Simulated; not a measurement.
The nuclear charge of the protactinium ion Pa+ is varied continuously with 90 electrons held in [Rn] 5f2 7s2. Calculated with a radial shooting solver on a logarithmic mesh with Libxc functionals: scalar-relativistic Kohn-Sham, PBEsol, spin-unpolarised, spherical densities, finite nucleus; Fermi nuclear charge, rms radius 5.6995 fm. By the Hellmann-Feynman theorem dE/dZ = E(electron-nucleus)/Z, the electronic potential at the nucleus (averaged over a nucleus of fixed radius). The scalar-relativistic energy here is not variational (the density holds large components alone), so the two differ by a part that grows with Z.

Z = 90.2: E (hartree) -26577.3371; E(electron-nucleus)/Z (hartree) -743.220; HOMO 5f; e(HOMO) (eV) -1.131; <r> HOMO (bohr) 1.944
Z = 90.4: E (hartree) -26728.0821; E(electron-nucleus)/Z (hartree) -745.964; HOMO 5f; e(HOMO) (eV) -2.941; <r> HOMO (bohr) 1.788
Z = 90.6: E (hartree) -26879.3924; E(electron-nucleus)/Z (hartree) -748.708; HOMO 5f; e(HOMO) (eV) -4.988; <r> HOMO (bohr) 1.686
Z = 90.8: E (hartree) -27031.2683; E(electron-nucleus)/Z (hartree) -751.454; HOMO 5f; e(HOMO) (eV) -7.208; <r> HOMO (bohr) 1.611
Z = 91: E (hartree) -27183.7107; E(electron-nucleus)/Z (hartree) -754.204; HOMO 5f; e(HOMO) (eV) -9.569; <r> HOMO (bohr) 1.551
Z = 91.2: E (hartree) -27336.7205; E(electron-nucleus)/Z (hartree) -756.958; HOMO 7s; e(HOMO) (eV) -11.181; <r> HOMO (bohr) 3.647
Z = 91.4: E (hartree) -27490.2987; E(electron-nucleus)/Z (hartree) -759.717; HOMO 7s; e(HOMO) (eV) -12.635; <r> HOMO (bohr) 3.558
Z = 91.6: E (hartree) -27644.4466; E(electron-nucleus)/Z (hartree) -762.481; HOMO 7s; e(HOMO) (eV) -14.139; <r> HOMO (bohr) 3.474
Z = 91.8: E (hartree) -27799.1653; E(electron-nucleus)/Z (hartree) -765.251; HOMO 7s; e(HOMO) (eV) -15.692; <r> HOMO (bohr) 3.397
Z = 92: E (hartree) -27954.4562; E(electron-nucleus)/Z (hartree) -768.027; HOMO 7s; e(HOMO) (eV) -17.292; <r> HOMO (bohr) 3.325

The central difference of E at Z = 91 is -763.630 hartree, to compare with the third column; the second derivative is -14.2 hartree. No converged solution with all levels bound was reached at Z = 90.

Timing: 11 timed runs behind this (1 unconverged or failed) lasted 0.19 to 2 s of wall time each (median 0.19 s), on one thread (processor not recorded).
